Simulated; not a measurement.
Tc3+, configuration [Kr] 4d4. All-electron calculation, scalar-relativistic Kohn-Sham, r2SCAN, spin-unpolarised, spherical densities, finite nucleus; meta-GGA in the generalised Kohn-Sham scheme; Fermi nuclear charge, rms radius 4.4112 fm. Program: a radial shooting solver on a logarithmic mesh with Libxc functionals.

Normalised radial functions P(r) = r R(r), r in bohr:

r	3s	4s	4d
0.003389	0.2530	0.1047	0.0000
0.004449	0.3118	0.1290	0.0001
0.005793	0.3758	0.1555	0.0001
0.007543	0.4435	0.1835	0.0003
0.009822	0.5083	0.2102	0.0006
0.01289	0.5600	0.2314	0.0012
0.01679	0.5777	0.2385	0.0024
0.02186	0.5396	0.2222	0.0050
0.02869	0.4136	0.1692	0.0101
0.03736	0.1853	0.0736	0.0197
0.04865	-0.1468	-0.0649	0.0372
0.06386	-0.5472	-0.2302	0.0685
0.08315	-0.8749	-0.3617	0.1176
0.1083	-0.9700	-0.3893	0.1889
0.141	-0.6729	-0.2452	0.2788
0.1851	0.0642	0.0824	0.3719
0.241	0.9661	0.4448	0.4242
0.3138	1.6285	0.6146	0.3881
0.4118	1.7140	0.3834	0.2150
0.5363	1.2633	-0.1955	-0.0805
0.6983	0.6551	-0.8212	-0.4367
0.9166	0.2227	-1.1324	-0.7449
1.193	0.0495	-0.9818	-0.8733
1.554	0.0063	-0.5891	-0.8004
2.024	0.0004	-0.2420	-0.5861
2.656	0.0000	-0.0604	-0.3306
3.459	0.0000	-0.0090	-0.1398
4.504	0.0000	-0.0007	-0.0400

3s: eigenvalue -558.38 eV, 2 radial nodes at r = 0.0437, 0.181 bohr, <r> = 0.414 bohr, 90 % of the charge inside 0.611 bohr. 4s: eigenvalue -105.68 eV, 3 radial nodes at r = 0.0434, 0.174, 0.495 bohr, <r> = 1.06 bohr, 90 % of the charge inside 1.53 bohr. 4d: eigenvalue -35.000 eV, 1 radial node at r = 0.503 bohr, <r> = 1.51 bohr, 90 % of the charge inside 2.33 bohr.

The run behind this needed 0.12 s (wall time) on one thread (processor not recorded).
